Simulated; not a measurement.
`C[SiH2][O][ZnH]` → `[CH2]` (triplet) + `[SiH3][O][ZnH]` at 700 K and 1 bar (formal loss of a carbene).

Program: an electronic-structure code. Geometries: PBE0-D4/def2-TZVP. ΔE: electronic, gas phase. CBS: MP2 limit from def2 TZ/QZ plus the TZ coupled-cluster correction, frozen cores. This one scheme is used for every species. Triplets are unrestricted, without spin–orbit coupling. Scalar relativity is left out up to krypton. One conformer a species, not always the lowest.

```
          species  CCSD(T)/CBS energy (Eh)  H − E (kJ/mol)  S (J/(mol·K))
`C[SiH2][O][ZnH]`              -2184.36423           245.8          476.3
`[CH2]` (triplet)                -39.09499            70.4          226.8
 `[SiH3][O][ZnH]`              -2145.08513           151.0          416.1
```

H − E and S are ideal-gas, rigid-rotor, harmonic terms from PBE0-D4/def2-TZVP, for one conformer and one mirror image of each species, with the whole ground term of open shells counted as degenerate. 1 Eh = 2625.50 kJ/mol, R = 8.31446 J/(mol·K).

Problem. By hand: ΔE, ΔH, ΔS and ΔG.

Solution. ΔE = (-39.09499) + (-2145.08513) − (-2184.36423) = 0.18411 Eh = 483.4 kJ/mol. Δ(H − E) = 70.4 + 151.0 − 245.8 = -24.4, so ΔH = 459.0 kJ/mol. ΔS = 226.8 + 416.1 − 476.3 = 166.6 J/(mol·K). ΔG = 459.0 − 700 × (166.6)/1000 = 342.4 kJ/mol.

Problem. By hand: the equilibrium constant, and the temperature at which ΔG would vanish if ΔH and ΔS stayed fixed.

Solution. log₁₀ K = −ΔG/(RT ln 10) = -25.5. ΔG = 0 at ΔH/ΔS = 2755 K, far beyond where these terms or the molecules hold.

The number of gas molecules changes by +1, which sets the sign of ΔS. A doubt of 5 kJ/mol in ΔE shifts log₁₀ K by 0.4 here. Other conformers and mirror images would add mixing entropy, several J/(mol·K) or more a flexible species. Modes under 60 cm⁻¹, often nearly free rotors, make the harmonic entropy too high. A triplet takes part, so the spin changes. These are equilibria of isolated gas molecules and say nothing of rates. Largest T1 diagnostic: 0.016 (customary marks: 0.02 for closed shells, 0.045 for open ones).

Wall times of runs on species here (3 to 10 atoms): PBE0-D4/def2-TZVP relaxation (3 runs), 2.4 to 55 s each on 2 to 4 threads, plus one NVIDIA H100 GPU for one of the runs; PBE0-D4/def2-TZVP vibrational analysis (3 runs), 1.9 s to 2.3 min each on 2 to 4 threads, plus one NVIDIA H100 GPU for one of the runs. The processor was AMD EPYC 7R13 (where recorded). Some hosts and some GPUs were shared, and the program was a development build.
